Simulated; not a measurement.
## Nudged elastic band run: ClH3O2Zn

The input (input.yaml):

```yaml
crystal:
  periodic: [false, false, false]
  atoms:
    - { symbol: Zn, position_ang: [-0.138903, -0.221982, 0.065822] }
    - { symbol: O, position_ang: [-0.163953, -0.115573, 1.873747] }
    - { symbol: H, position_ang: [-0.9179, 0.072513, 2.40772] }
    - { symbol: O, position_ang: [-0.384574, -0.273891, -1.695628] }
    - { symbol: H, position_ang: [0.326513, -0.469757, -2.282931] }
    - { symbol: Cl, position_ang: [2.578878, -0.709909, 1.134258] }
    - { symbol: H, position_ang: [1.589939, -0.464002, 1.946813] }
basis:
  gaussian: { orbitals: def2-SVP }
hamiltonian:
  xc: hf
neb:
  order_check: false
  images: 5
  f_tol: 0.05
  max_iterations: 60
  final_atoms:
    - { symbol: Zn, position_ang: [1.25254552, -0.41009744, 0.04539071] }
    - { symbol: O, position_ang: [0.0118136, -0.04051876, 1.74103503] }
    - { symbol: H, position_ang: [-0.81346459, -0.04554554, 1.26124359] }
    - { symbol: O, position_ang: [-0.34380779, -0.28512406, -0.82055495] }
    - { symbol: H, position_ang: [-0.46373072, -0.30998346, -1.75388264] }
    - { symbol: Cl, position_ang: [3.36752998, -0.74790914, 0.34978158] }
    - { symbol: H, position_ang: [-0.12088601, -0.34342259, 2.62678767] }
  initial_path:
    images:
      - { positions_ang: [[-0.138903, -0.221982, 0.065822], [-0.163953, -0.115573, 1.873747], [-0.9179, 0.072513, 2.40772], [-0.384574, -0.273891, -1.695628], [0.326513, -0.469757, -2.282931], [2.578878, -0.709909, 1.134258], [1.589939, -0.464002, 1.946813]] }
      - { positions_ang: [[-0.09221027, -0.14512155, 0.04539927], [-0.10221627, -0.07576984, 1.96398276], [-0.90861408, -0.03886512, 2.43499041], [-0.26159012, -0.17839959, -1.72553965], [0.29069288, -0.6160286, -2.2308644], [2.49224838, -0.69999903, 1.01690746], [1.47168949, -0.42841727, 1.94492516]] }
      - { positions_ang: [[-0.04551754, -0.0682611, 0.02497653], [-0.04047954, -0.03596668, 2.05421851], [-0.89932816, -0.15024324, 2.46226083], [-0.13860625, -0.08290817, -1.7554513], [0.25487277, -0.7623002, -2.1787978], [2.40561875, -0.69008906, 0.89955691], [1.35343997, -0.39283254, 1.94303732]] }
      - { positions_ang: [[0.00117519, 0.00859935, 0.0045538], [0.02125718, 0.00383648, 2.14445427], [-0.89004224, -0.26162136, 2.48953124], [-0.01562237, 0.01258324, -1.78536295], [0.21905265, -0.9085718, -2.1267312], [2.31898913, -0.68017909, 0.78220637], [1.23519046, -0.35724781, 1.94114949]] }
      - { positions_ang: [[0.41829863, -0.13096625, 0.0181661], [0.01810932, -0.0109486, 2.00998119], [-0.86451636, -0.18959609, 2.08010202], [-0.12501751, -0.08665253, -1.46376028], [-0.0085418, -0.70904236, -2.00244835], [2.66850275, -0.70275577, 0.63806477], [0.78316497, -0.3526394, 2.16969555]] }
      - { positions_ang: [[0.83542207, -0.27053185, 0.03177841], [0.01496146, -0.02573368, 1.87550811], [-0.83899047, -0.11757082, 1.67067281], [-0.23441265, -0.18588829, -1.14215762], [-0.23613626, -0.50951291, -1.87816549], [3.01801636, -0.72533246, 0.49392318], [0.33113948, -0.348031, 2.39824161]] }
      - { positions_ang: [[1.25254552, -0.41009744, 0.04539071], [0.0118136, -0.04051876, 1.74103503], [-0.81346459, -0.04554554, 1.26124359], [-0.34380779, -0.28512406, -0.82055495], [-0.46373072, -0.30998346, -1.75388264], [3.36752998, -0.74790914, 0.34978158], [-0.12088601, -0.34342259, 2.62678767]] }
```

Launched with:

```bash
$ dft run input.yaml --threads 1 --pin off --max-ram 2048MiB --backend cpu --events-out ev --progress --plain --runs-dir out
```

Output, in part (warnings, iteration lines, the closing report on the highest movable image, with atoms numbered from 0):

```
NEB end point (image 0): max|allowed force component| = 1.633e-2 eV/Å (the criterion of neb.relax_end_points is 1.000e-2)
NEB end point (image 6): max|allowed force component| = 9.242e-3 eV/Å (the criterion of neb.relax_end_points is 1.000e-2)
NEB iter   1: max|band force component| = 3.020e1 eV/Å  barrier→ = 4.2486 eV  barrier← = 5.9343 eV  Δτ_max = 0.1972 Å  (267 SCF iters)
NEB iter   2: max|band force component| = 3.481e0 eV/Å  barrier→ = 0.3891 eV  barrier← = 2.0747 eV  Δτ_max = 0.1954 Å  (186 SCF iters)
NEB iter   3: max|band force component| = 4.721e0 eV/Å  barrier→ = 0.1402 eV  barrier← = 1.8259 eV  Δτ_max = 0.1001 Å  (190 SCF iters)
NEB iter   4: max|band force component| = 3.086e0 eV/Å  barrier→ = 0.0547 eV  barrier← = 1.7404 eV  Δτ_max = 0.2000 Å  (193 SCF iters)
NEB iter   5: max|band force component| = 6.078e0 eV/Å  barrier→ = 0.0365 eV  barrier← = 1.7221 eV  Δτ_max = 0.0992 Å  (192 SCF iters)
NEB iter   6: max|band force component| = 9.661e-1 eV/Å  barrier→ = 0.0374 eV  barrier← = 1.7231 eV  Δτ_max = 0.1632 Å  (192 SCF iters)
NEB iter   7: max|band force component| = 6.213e-1 eV/Å  barrier→ = 0.0386 eV  barrier← = 1.7243 eV  Δτ_max = 0.1211 Å  (192 SCF iters)
NEB iter   8: max|band force component| = 3.930e-1 eV/Å  barrier→ = 0.0333 eV  barrier← = 1.7190 eV  CI = image 1  Δτ_max = 0.1927 Å  (195 SCF iters)
NEB iter   9: max|band force component| = 2.506e-1 eV/Å  barrier→ = 0.0305 eV  barrier← = 1.7162 eV  CI = image 1  Δτ_max = 0.1945 Å  (195 SCF iters)
NEB iter  10: max|band force component| = 3.804e-1 eV/Å  barrier→ = 0.0420 eV  barrier← = 1.7277 eV  CI = image 1  Δτ_max = 0.0986 Å  (193 SCF iters)
NEB iter  11: max|band force component| = 2.338e-1 eV/Å  barrier→ = 0.0436 eV  barrier← = 1.7293 eV  CI = image 1  Δτ_max = 0.0979 Å  (195 SCF iters)
NEB iter  12: max|band force component| = 2.621e-1 eV/Å  barrier→ = 0.0487 eV  barrier← = 1.7344 eV  CI = image 1  Δτ_max = 0.0558 Å  (194 SCF iters)
NEB iter  13: max|band force component| = 1.978e-1 eV/Å  barrier→ = 0.0505 eV  barrier← = 1.7361 eV  CI = image 1  Δτ_max = 0.0989 Å  (197 SCF iters)
NEB iter  14: max|band force component| = 1.897e-1 eV/Å  barrier→ = 0.0493 eV  barrier← = 1.7350 eV  CI = image 1  Δτ_max = 0.0290 Å  (194 SCF iters)
NEB iter  15: max|band force component| = 1.188e-1 eV/Å  barrier→ = 0.0461 eV  barrier← = 1.7317 eV  CI = image 1  Δτ_max = 0.0633 Å  (199 SCF iters)
NEB iter  16: max|band force component| = 5.746e-1 eV/Å  barrier→ = 0.0451 eV  barrier← = 1.7308 eV  CI = image 1  Δτ_max = 0.0314 Å  (197 SCF iters)
NEB iter  17: max|band force component| = 7.701e-2 eV/Å  barrier→ = 0.0451 eV  barrier← = 1.7308 eV  CI = image 1  Δτ_max = 0.0098 Å  (197 SCF iters)
NEB iter  18: max|band force component| = 1.975e-2 eV/Å  barrier→ = 0.0449 eV  barrier← = 1.7306 eV  CI = image 1  Δτ_max = 0.0000 Å  (520 SCF iters)
Total energy: -64988.88676967 eV, -2388.2975377358 hartree
Atom 0 at     0.055826    -0.237719     0.034379 Å, force     0.001153     0.001169    -0.001430 eV/Å
Atom 1 at    -0.065676    -0.067438     1.871207 Å, force     0.001301    -0.005202     0.003749 eV/Å
Atom 2 at    -0.787534    -0.011337     2.475952 Å, force     0.001347     0.003209    -0.001109 eV/Å
Atom 3 at    -0.368652    -0.272922    -1.697174 Å, force    -0.005453    -0.000147    -0.004424 eV/Å
Atom 4 at     0.275390    -0.470006    -2.356811 Å, force     0.004804    -0.000297     0.003246 eV/Å
Atom 5 at     2.455254    -0.713650     1.181789 Å, force    -0.005751     0.002090    -0.000922 eV/Å
Atom 6 at     1.325392    -0.409529     1.940460 Å, force     0.002598    -0.000822     0.000890 eV/Å
Dipole moment:    -0.241142     0.012977     0.268923 e Å
```

The run converged. Neighbouring images differ by up to 1.2 eV, so the band resolves the path poorly. A vibrational analysis at the climbing image gives one clearly imaginary mode, 505i cm⁻¹: a first-order saddle point. The orbitals stay closed-shell, which can raise the energy where a bond breaks towards radicals; this wasn't checked here.

Final band (atoms are numbered from 1 in the order of the input):

```tsv
image	path coordinate (Å)	energy (kJ/mol)	Cl6–H7 (Å)	Zn1–Cl6 (Å)	O2–H7 (Å)
0	0.00	0.0	1.30	2.96	1.79
1	0.42	4.3	1.39	2.70	1.43
2	1.11	-114.9	2.05	2.33	0.98
3	1.79	-152.8	2.65	2.20	0.95
4	2.48	-158.4	3.20	2.18	0.95
5	3.16	-160.7	3.76	2.17	0.95
6	3.85	-162.6	4.19	2.16	0.95
```

Run time: 3 min on 1 thread of Arm Neoverse V2, on a shared host, peak memory 0.18 GiB.
